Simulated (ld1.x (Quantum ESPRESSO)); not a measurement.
# LDA (PZ) TM dataset for Po (Z = 84), fully relativistic all-electron reference.

Input for ld1.x (Quantum ESPRESSO) 7.5:

```
&input
   title='Po', zed=84., rel=2, dft='PZ', iswitch=3,
   config='[Xe] 4f14 5d10 6s2 6p4 6d-2', rel_dist='average',
   nld=5, rlderiv=2.45, eminld=-3.0, emaxld=5.0, deld=0.02
 /
 &inputp
   pseudotype=2, tm=.true., lloc=-2, rcloc=2.15,
   nlcc=.true.,
   file_pseudopw='Po.UPF', file_wfcaegen='ae.wfc', file_wfcncgen='nc.wfc', file_beta='beta', file_chi='chi'
 /
3
6S  1  0   2.00   0.00  1.50  1.50  0.0
6P  2  1   4.00   0.00  2.25  2.25  0.0
6D  3  2  -2.00   0.15  2.10  2.10  0.0
 &test
   configts(1)='6s2 6p4'
 /
```

Command:

```bash
ld1.x < Po.in > Po.out
```

The program printed (shortened: banner, matrices, multipoles, cross overlaps and the repeated all-electron block are left out):

```
Program LD1 v.7.5
     --------------------------- All-electron run ----------------------------

     Po
     dirac relativistic calculation

     atomic number is 84.00
     dft =PZ   lsd =0 sic =0 latt =0  beta=0.20 tr2=1.0E-14
     Exchange-correlation= PZ
                           (   1   1   0   0   0   0   0)
     mesh =1283 r(mesh) =  98.90732 a.u. xmin = -7.00 dx = 0.01250
     1 Ry =  13.60569312 eV, c = 137.03599908

     n l j   nl                  e(Ry)          e(Ha)          e(eV)
     Spin orbit split results
     1 0 0.5 1S 1( 2.00)     -6838.4896     -3419.2448    -93042.3906
     2 0 0.5 2S 1( 2.00)     -1233.1654      -616.5827    -16778.0706
     2 1 0.5 2P 1( 2.00)     -1185.5247      -592.7623    -16129.8851
     2 1 1.5 2P 1( 4.00)     -1005.1257      -502.5629    -13675.4322
     3 0 0.5 3S 1( 2.00)      -299.2076      -149.6038     -4070.9273
     3 1 0.5 3P 1( 2.00)      -277.6425      -138.8213     -3777.5188
     3 1 1.5 3P 1( 4.00)      -237.1185      -118.5592     -3226.1615
     4 0 0.5 4S 1( 2.00)       -69.5125       -34.7563      -945.7663
     4 1 0.5 4P 1( 2.00)       -60.1011       -30.0506      -817.7172
     4 1 1.5 4P 1( 4.00)       -50.0283       -25.0141      -680.6694
     3 2 1.5 3D 1( 4.00)      -201.8418      -100.9209     -2746.1977
     3 2 2.5 3D 1( 6.00)      -193.2804       -96.6402     -2629.7136
     5 0 0.5 5S 1( 2.00)       -12.6002        -6.3001      -171.4347
     5 1 0.5 5P 1( 2.00)        -9.2762        -4.6381      -126.2098
     5 1 1.5 5P 1( 4.00)        -7.2623        -3.6311       -98.8083
     4 2 1.5 4D 1( 4.00)       -34.7346       -17.3673      -472.5879
     4 2 2.5 4D 1( 6.00)       -32.8554       -16.4277      -447.0205
     4 3 2.5 4F 1( 6.00)       -12.9408        -6.4704      -176.0683
     4 3 3.5 4F 1( 8.00)       -12.5011        -6.2506      -170.0863
     5 2 1.5 5D 1( 4.00)        -2.5878        -1.2939       -35.2091
     5 2 2.5 5D 1( 6.00)        -2.3334        -1.1667       -31.7472
     6 0 0.5 6S 1( 2.00)        -1.2557        -0.6279       -17.0850
     6 1 0.5 6P 1( 1.33)        -0.5618        -0.2809        -7.6431
     6 1 1.5 6P 1( 2.67)        -0.3801        -0.1900        -5.1711
     Averaged results
     1 0     1S 1( 2.00)     -6838.4896     -3419.2448    -93042.3906
     2 0     2S 1( 2.00)     -1233.1654      -616.5827    -16778.0706
     2 1     2P 1( 6.00)     -1065.2587      -532.6294    -14493.5832
     3 0     3S 1( 2.00)      -299.2076      -149.6038     -4070.9273
     3 1     3P 1( 6.00)      -250.6265      -125.3133     -3409.9473
     4 0     4S 1( 2.00)       -69.5125       -34.7563      -945.7663
     4 1     4P 1( 6.00)       -53.3859       -26.6929      -726.3520
     3 2     3D 1(10.00)      -196.7050       -98.3525     -2676.3073
     5 0     5S 1( 2.00)       -12.6002        -6.3001      -171.4347
     5 1     5P 1( 6.00)        -7.9336        -3.9668      -107.9421
     4 2     4D 1(10.00)       -33.6071       -16.8035      -457.2475
     4 3     4F 1(14.00)       -12.6895        -6.3448      -172.6500
     5 2     5D 1(10.00)        -2.4352        -1.2176       -33.1319
     6 0     6S 1( 2.00)        -1.2557        -0.6279       -17.0850
     6 1     6P 1( 4.00)        -0.4406        -0.2203        -5.9951

     final scf error:  4.9E-15 reached in  33 iterations

     Etot =  -44471.940550 Ry,  -22235.970275 Ha, -605071.575704 eV

     Ekin =   52258.351458 Ry,   26129.175729 Ha,  711011.093051 eV
     Encl = -112992.336346 Ry,  -56496.168173 Ha,-1537339.053574 eV
     Eh   =   17052.505348 Ry,    8526.252674 Ha,  232011.154738 eV
     Exc  =    -790.461009 Ry,    -395.230505 Ha,  -10754.769918 eV

     normalization and overlap integrals

     s(1S/1S) =  1.000000  <r> =   0.0155  <r2> =    0.0003  r(max) =   0.0095
     s(2S/2S) =  1.000000  <r> =   0.0647  <r2> =    0.0050  r(max) =   0.0554
     s(2P/2P) =  1.000000  <r> =   0.0529  <r2> =    0.0035  r(max) =   0.0410
     s(2P/2P) =  1.000000  <r> =   0.0621  <r2> =    0.0047  r(max) =   0.0483
     s(3S/3S) =  1.000000  <r> =   0.1682  <r2> =    0.0325  r(max) =   0.1563
     s(3P/3P) =  1.000000  <r> =   0.1588  <r2> =    0.0295  r(max) =   0.1450
     s(3P/3P) =  1.000000  <r> =   0.1755  <r2> =    0.0358  r(max) =   0.1603
     s(4S/4S) =  1.000000  <r> =   0.3701  <r2> =    0.1548  r(max) =   0.3523
     s(4P/4P) =  1.000000  <r> =   0.3705  <r2> =    0.1564  r(max) =   0.3479
     s(4P/4P) =  1.000000  <r> =   0.4056  <r2> =    0.1870  r(max) =   0.3797
     s(3D/3D) =  1.000000  <r> =   0.1521  <r2> =    0.0272  r(max) =   0.1248
     s(3D/3D) =  1.000000  <r> =   0.1572  <r2> =    0.0289  r(max) =   0.1296
     s(5S/5S) =  1.000000  <r> =   0.8093  <r2> =    0.7337  r(max) =   0.7552
     s(5P/5P) =  1.000000  <r> =   0.8584  <r2> =    0.8302  r(max) =   0.7840
     s(5P/5P) =  1.000000  <r> =   0.9469  <r2> =    1.0106  r(max) =   0.8665
     s(4D/4D) =  1.000000  <r> =   0.4081  <r2> =    0.1924  r(max) =   0.3703
     s(4D/4D) =  1.000000  <r> =   0.4192  <r2> =    0.2027  r(max) =   0.3797
     s(4F/4F) =  1.000000  <r> =   0.4262  <r2> =    0.2163  r(max) =   0.3309
     s(4F/4F) =  1.000000  <r> =   0.4322  <r2> =    0.2223  r(max) =   0.3351
     s(5D/5D) =  1.000000  <r> =   1.1538  <r2> =    1.5348  r(max) =   0.9818
     s(5D/5D) =  1.000000  <r> =   1.1946  <r2> =    1.6472  r(max) =   1.0067
     s(6S/6S) =  1.000000  <r> =   2.0537  <r2> =    4.7671  r(max) =   1.7890
     s(6P/6P) =  1.000000  <r> =   2.5331  <r2> =    7.3831  r(max) =   2.0786
     s(6P/6P) =  1.000000  <r> =   2.9445  <r2> =   10.0226  r(max) =   2.3850

     ------------------------ End of All-electron run ------------------------

     --------------------- Generating NC pseudopotential ---------------------

      Generating local potential from pseudized AE potential:
      Matching radius rcloc =   2.1500
      Enforcing V''(0)=0 (lloc=-2)

      Local pseudo, rcloc= 2.158 Estimated cut-off energy=     6.94 Ry

      Computing core charge for nlcc:

       r > 1.64 : true rho core
       r < 1.64 : rho core = a sin(br)/r    a=   6.35  b=   1.64

      Integrated core pseudo-charge :   8.32

     Fully relativistic calculation: |psi|^2

     Wfc 6S LC norm =  0.99986616 SC norm =  0.00013141 missing  0.00000243

     Wfc 6P LC norm =  0.99991432 SC norm =  0.00008532 missing  0.00000036

     Wfc 6P LC norm =  0.99993784 SC norm =  0.00005657 missing  0.00000559

      Wfc   6S  rcut= 1.483  Using Troullier-Martins method

      Wfc   6P  rcut= 2.269  Using Troullier-Martins method

      Wfc   6P  rcut= 2.269  Using Troullier-Martins method

      Wfc   6D  rcut= 2.105  Using Troullier-Martins method

      Wfc   6D  rcut= 2.105  Using Troullier-Martins method

     ------------------- End of pseudopotential generation -------------------

     Computing logarithmic derivative in   2.46072
     Computing logarithmic derivative in   2.46072
     Computing the partial wave expansion
     R is outside the sphere for l=    0 j= 0.50
     R is outside the sphere for l=    1 j= 0.50
     R is outside the sphere for l=    1 j= 1.50
     R is outside the sphere for l=    2 j= 1.50
     R is outside the sphere for l=    2 j= 2.50

     ---------------------- Testing the pseudopotential ----------------------

     Po
     dirac relativistic calculation

     atomic number is 84.00   valence charge is  6.00
     dft =PZ   lsd =0 sic =0 latt =0  beta=0.20 tr2=1.0E-14
     mesh =1283 r(mesh) =  98.90732 xmin = -7.00 dx = 0.01250

     n l  j  nl             e AE (Ry)       e PS (Ry)    De AE-PS (Ry)
     1 0 0.5 6S   1( 2.00)       -1.25573       -1.25572       -0.00001
     2 1 0.5 6P   1( 1.33)       -0.56176       -0.56176       -0.00000
     2 1 1.5 6P   1( 2.67)       -0.38007       -0.38007        0.00000

     eps = 1.5E-15  iter =  7

     Etot =  -44471.940550 Ry,  -22235.970275 Ha, -605071.575704 eV
     Etotps =   -25.702878 Ry,     -12.851439 Ha,    -349.705470 eV

     Ekin =       4.552401 Ry,       2.276200 Ha,      61.938568 eV
     Encl =     -31.160648 Ry,     -15.580324 Ha,    -423.962210 eV
     Ehrt =      12.731396 Ry,       6.365698 Ha,     173.219471 eV
     Ecxc =     -13.831927 Ry,      -6.915964 Ha,    -188.192960 eV
     (Ecc =      -9.307792 Ry,      -4.653896 Ha,    -126.638966 eV)
     Epseu=       2.005900 Ry,       1.002950 Ha,      27.291661 eV

     ---------------------- End of pseudopotential test ----------------------
```

Note: ghost states, extra bound levels that the all-electron valence spectrum of the same l lacks: d3/2 at -141.4 eV, d5/2 at -87.2 eV. A true bound ghost makes a file unfit for plane-wave use.

Generation and configuration tests took about 2.1 s on one core of a shared server CPU.

Transferability test of the new file with ld1.x, input:

```
&input
   title='Po', zed=84., rel=2, dft='PZ', iswitch=2,
   config='[Xe] 4f14 5d10 6s2 6p4 6d-2', rel_dist='average'
 /
 &test
   file_pseudo='Po.UPF', nconf=8,
   configts(1)='6s2 6p4',
   configts(2)='6s2 6p3',
   configts(3)='6s2 6p2',
   configts(4)='6s2 6p1',
   configts(5)='6s1 6p5',
   configts(6)='6s1 6p4',
   configts(7)='6s0 6p6',
   configts(8)='6s2 6p4.3'
 /
```

```bash
ld1.x < Po.test.in > Po.test.out
```

Pseudopotential blocks of its output, shortened (energy terms left out):

```
     ---------------------- Testing the pseudopotential ----------------------

     n l  j  nl             e AE (Ry)       e PS (Ry)    De AE-PS (Ry)
     1 0 0.5 6S   1( 2.00)       -1.25573       -1.25572       -0.00001
     2 1 0.5 6P   1( 1.33)       -0.56176       -0.56176       -0.00000
     2 1 1.5 6P   1( 2.67)       -0.38007       -0.38007        0.00000

     eps = 1.2E-15  iter =  7

     Etot =  -44471.940550 Ry,  -22235.970275 Ha, -605071.575705 eV
     Etotps =   -25.702878 Ry,     -12.851439 Ha,    -349.705469 eV

     ---------------------- End of pseudopotential test ----------------------

          ---------------------- Testing the pseudopotential ----------------------

     n l  j  nl             e AE (Ry)       e PS (Ry)    De AE-PS (Ry)
     1 0 0.5 6S   1( 2.00)       -1.85235       -1.85397        0.00162
     2 1 0.5 6P   1( 1.00)       -1.12587       -1.12697        0.00110
     2 1 1.5 6P   1( 2.00)       -0.91546       -0.91620        0.00074

     eps = 4.5E-15  iter =  9

     Etot =  -44471.233752 Ry,  -22235.616876 Ha, -605061.959231 eV
     Etotps =   -24.995777 Ry,     -12.497889 Ha,    -340.084878 eV
     dEtot_ae =       0.706798 Ry
     dEtot_ps =       0.707100 Ry,   Delta E=      -0.000303 Ry

     ---------------------- End of pseudopotential test ----------------------

          ---------------------- Testing the pseudopotential ----------------------

     n l  j  nl             e AE (Ry)       e PS (Ry)    De AE-PS (Ry)
     1 0 0.5 6S   1( 2.00)       -2.51831       -2.52439        0.00608  !
     2 1 0.5 6P   1( 0.67)       -1.75518       -1.75975        0.00457
     2 1 1.5 6P   1( 1.33)       -1.51435       -1.51799        0.00364

     eps = 1.1E-16  iter = 10

     Etot =  -44469.948169 Ry,  -22234.974085 Ha, -605044.467989 eV
     Etotps =   -23.708040 Ry,     -11.854020 Ha,    -322.564316 eV
     dEtot_ae =       1.992380 Ry
     dEtot_ps =       1.994838 Ry,   Delta E=      -0.002458 Ry

     ---------------------- End of pseudopotential test ----------------------

          ---------------------- Testing the pseudopotential ----------------------

     n l  j  nl             e AE (Ry)       e PS (Ry)    De AE-PS (Ry)
     1 0 0.5 6S   1( 2.00)       -3.23570       -3.25076        0.01506  !
     2 1 0.5 6P   1( 0.33)       -2.43322       -2.44537        0.01215  !
     2 1 1.5 6P   1( 0.67)       -2.16020       -2.17080        0.01060  !

     eps = 8.0E-15  iter =  8

     Etot =  -44468.028686 Ry,  -22234.014343 Ha, -605018.352086 eV
     Etotps =   -21.781469 Ry,     -10.890735 Ha,    -296.351987 eV
     dEtot_ae =       3.911864 Ry
     dEtot_ps =       3.921409 Ry,   Delta E=      -0.009545 Ry

     ---------------------- End of pseudopotential test ----------------------

          ---------------------- Testing the pseudopotential ----------------------

     n l  j  nl             e AE (Ry)       e PS (Ry)    De AE-PS (Ry)
     1 0 0.5 6S   1( 1.00)       -1.32697       -1.33143        0.00446
     2 1 0.5 6P   1( 1.67)       -0.61577       -0.61713        0.00135
     2 1 1.5 6P   1( 3.33)       -0.42233       -0.42244        0.00011

     eps = 1.2E-15  iter =  7

     Etot =  -44471.112793 Ry,  -22235.556397 Ha, -605060.313505 eV
     Etotps =   -24.873189 Ry,     -12.436594 Ha,    -338.416976 eV
     dEtot_ae =       0.827756 Ry
     dEtot_ps =       0.829689 Ry,   Delta E=      -0.001932 Ry

     ---------------------- End of pseudopotential test ----------------------

          ---------------------- Testing the pseudopotential ----------------------

     n l  j  nl             e AE (Ry)       e PS (Ry)    De AE-PS (Ry)
     1 0 0.5 6S   1( 1.00)       -1.92725       -1.93403        0.00678  !
     2 1 0.5 6P   1( 1.33)       -1.18571       -1.18879        0.00308
     2 1 1.5 6P   1( 2.67)       -0.96512       -0.96655        0.00143

     eps = 5.8E-15  iter = 10

     Etot =  -44470.355997 Ry,  -22235.177999 Ha, -605050.016769 eV
     Etotps =   -24.115278 Ry,     -12.057639 Ha,    -328.105068 eV
     dEtot_ae =       1.584553 Ry
     dEtot_ps =       1.587600 Ry,   Delta E=      -0.003048 Ry

     ---------------------- End of pseudopotential test ----------------------

          ---------------------- Testing the pseudopotential ----------------------

     n l  j  nl             e AE (Ry)       e PS (Ry)    De AE-PS (Ry)
     1 0 0.5 6S   1( 0.00)       -1.39393       -1.40341        0.00948  !
     2 1 0.5 6P   1( 2.00)       -0.66664       -0.66950        0.00286
     2 1 1.5 6P   1( 4.00)       -0.46207       -0.46236        0.00028

     eps = 4.7E-16  iter =  7

     Etot =  -44470.260763 Ry,  -22235.130382 Ha, -605048.721046 eV
     Etotps =   -24.015068 Ry,     -12.007534 Ha,    -326.741652 eV
     dEtot_ae =       1.679786 Ry
     dEtot_ps =       1.687809 Ry,   Delta E=      -0.008023 Ry

     ---------------------- End of pseudopotential test ----------------------

          ---------------------- Testing the pseudopotential ----------------------

     n l  j  nl             e AE (Ry)       e PS (Ry)    De AE-PS (Ry)
     1 0 0.5 6S   1( 2.00)       -1.09508       -1.09492       -0.00015
     2 1 0.5 6P   1( 1.43)       -0.40950       -0.40943       -0.00007
     2 1 1.5 6P   1( 2.87)       -0.23599       -0.23599       -0.00001

     eps = 6.0E-15  iter =  7

     Etot =  -44472.050492 Ry,  -22236.025246 Ha, -605073.071540 eV
     Etotps =   -25.812809 Ry,     -12.906405 Ha,    -351.201162 eV
     dEtot_ae =      -0.109942 Ry
     dEtot_ps =      -0.109931 Ry,   Delta E=      -0.000010 Ry

     ---------------------- End of pseudopotential test ----------------------
```
